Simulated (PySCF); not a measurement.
# SMILES O=C/C=C1\CCC(=S)C1, C₇H₈OS

Molfile (atoms numbered from 1):
```
C7H8OS
     RDKit          3D

 17 17  0  0  0  0  0  0  0  0999 V2000
    2.7946    0.7527    0.8968 O   0  0  0  0  0  0  0  0  0  0  0  0
    2.7481   -0.2864    0.2792 C   0  0  0  0  0  0  0  0  0  0  0  0
    1.5444   -0.9307   -0.2166 C   0  0  0  0  0  0  0  0  0  0  0  0
    0.3201   -0.3939   -0.0959 C   0  0  0  0  0  0  0  0  0  0  0  0
    0.0024    0.9094    0.5609 C   0  0  0  0  0  0  0  0  0  0  0  0
   -1.4602    1.2145    0.2292 C   0  0  0  0  0  0  0  0  0  0  0  0
   -2.0265   -0.0309   -0.3701 C   0  0  0  0  0  0  0  0  0  0  0  0
   -3.5861   -0.2701   -0.7308 S   0  0  0  0  0  0  0  0  0  0  0  0
   -0.9364   -1.0274   -0.6050 C   0  0  0  0  0  0  0  0  0  0  0  0
    3.6771   -0.8389    0.0386 H   0  0  0  0  0  0  0  0  0  0  0  0
    1.6720   -1.8817   -0.7133 H   0  0  0  0  0  0  0  0  0  0  0  0
    0.1604    0.8112    1.6376 H   0  0  0  0  0  0  0  0  0  0  0  0
    0.6891    1.6891    0.2290 H   0  0  0  0  0  0  0  0  0  0  0  0
   -2.0423    1.5245    1.0983 H   0  0  0  0  0  0  0  0  0  0  0  0
   -1.5428    2.0221   -0.5040 H   0  0  0  0  0  0  0  0  0  0  0  0
   -0.8688   -1.2886   -1.6650 H   0  0  0  0  0  0  0  0  0  0  0  0
   -1.1523   -1.9627   -0.0789 H   0  0  0  0  0  0  0  0  0  0  0  0
  1  2  2  0
  2  3  1  0
  3  4  2  0
  4  5  1  0
  5  6  1  0
  6  7  1  0
  7  8  2  0
  7  9  1  0
  9  4  1  0
  2 10  1  0
  3 11  1  0
  5 12  1  0
  5 13  1  0
  6 14  1  0
  6 15  1  0
  9 16  1  0
  9 17  1  0
M  END
```

Level of theory: GIAO HF/pcSseg-1 magnetisability, rotational g tensor and spin-rotation constants, non-relativistic, gas phase (PySCF 2.14.0). Geometry: GFN2-xTB.

Task: What are the magnetisability and the molar susceptibility?

Result: Isotropic -1166 × 10⁻³⁰ J/T², or -70.2 × 10⁻⁶ cm³/mol; principal values -1585, -1001, -913 × 10⁻³⁰ J/T², anisotropy 633 × 10⁻³⁰ J/T² (root of half the summed squared differences of the principal values). The susceptibility is in cgs units.

Task: Split it along the inertial axes a, b, c into diamagnetic and paramagnetic parts about the centre of mass, with the quadrupole moment.

Result: 
| axis | χ (10⁻⁶ cm³/mol) | diamagnetic (10⁻⁶ cm³/mol) | paramagnetic (10⁻⁶ cm³/mol) | summed x² of all electrons (Å²) | quadrupole Θ (D Å) |
| --- | --- | --- | --- | --- | --- |
| a | -59.2 | -391.8 | 332.6 | 411.0 | -20.98 |
| b | -56.1 | -1817.7 | 1761.6 | 74.9 | +11.91 |
| c | -95.4 | -2061.4 | 1966.1 | 17.5 | +9.07 |

Anisotropies 2χaa − χbb − χcc = +33.1 and 2χbb − χaa − χcc = +42.3 × 10⁻⁶ cm³/mol. Θ is traceless in Buckingham's convention.

Task: And the rotational g tensor?

Result: 
| axis | rotational constant (GHz) | g | nuclear part | electronic part |
| --- | --- | --- | --- | --- |
| a | 4.7252 | -0.1015 | 0.6368 | -0.7384 |
| b | 0.6590 | -0.0211 | 0.5242 | -0.5454 |
| c | 0.5852 | -0.0075 | 0.5330 | -0.5405 |

Asymmetric top; isotopes 12C, 1H, 16O, 32S; no vibrational averaging.

Time and hardware: the PySCF run behind this (17 atoms in its input) took 21 s (wall time) on one thread of Arm Neoverse V2, with a peak memory of 0.88 GiB. The host was shared, so the time is rough.
